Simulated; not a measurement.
Relaxation of a periodic cell of 13 atoms, Nb₄CuS₈ (surface 2H-NbS2 monolayer, adsorbate Cu), to a largest force component of 0.03 eV/Å in at most 60 steps.

Computed with an electronic-structure code, DFT PBE-D3(BJ), scalar-relativistic, plane waves, PAW. Settings: cutoff 420 eV, k mesh 3x3x1, fermi-dirac smearing 0.15 eV, no spin polarisation.

```xyz
13
Lattice="6.7000 0.0000 0.0000 -3.3500 5.8024 0.0000 0.0000 0.0000 14.1500" Properties=species:S:1:pos:R:3
Nb 0.000 0.000 2.575
S 1.675 0.967 4.150
S 1.675 0.967 1.000
Nb -1.675 2.901 2.575
S 0.000 3.868 4.150
S 0.000 3.868 1.000
Nb 3.350 0.000 2.575
S 5.025 0.967 4.150
S 5.025 0.967 1.000
Nb 1.675 2.901 2.575
S 3.350 3.868 4.150
S 3.350 3.868 1.000
Cu -1.675 4.835 5.610
```

**Question.** Where does it end, and by what steps?

**Answer.** The run converged. Limits of this set-up: coarse k mesh, slab without dipole correction, odd electron count without spin. After 6 steps the energy has fallen by 0.541 eV; Cu13 moved furthest, 0.77 Å.

| step | energy less start (eV) | largest force component (eV/Å) | accepted |
| --- | --- | --- | --- |
| 0 | 0.0000 | 1.365 | yes |
| 1 | -0.1998 | 1.055 | yes |
| 2 | -0.3847 | 0.329 | yes |
| 3 | -0.4957 | 0.267 | yes |
| 4 | -0.5382 | 0.124 | yes |
| 5 | -0.5409 | 0.038 | yes |
| 6 | -0.5413 | 0.019 | yes |

```xyz
13
Lattice="6.7000 0.0000 0.0000 -3.3500 5.8024 0.0000 0.0000 0.0000 14.1500" Properties=species:S:1:pos:R:3
Nb -0.021 0.012 2.638
S 1.675 1.094 4.224
S 1.675 0.945 1.083
Nb -1.675 2.877 2.638
S 0.110 3.805 4.224
S -0.019 3.879 1.083
Nb 3.371 0.012 2.638
S 5.025 0.967 4.201
S 5.025 0.967 1.084
Nb 1.675 2.901 2.550
S 3.240 3.805 4.224
S 3.369 3.879 1.083
Cu -1.675 4.835 4.842
```

Time of the run: 31 s on 2 threads of Arm Neoverse V2 (shared host), peak memory 0.8 GiB.
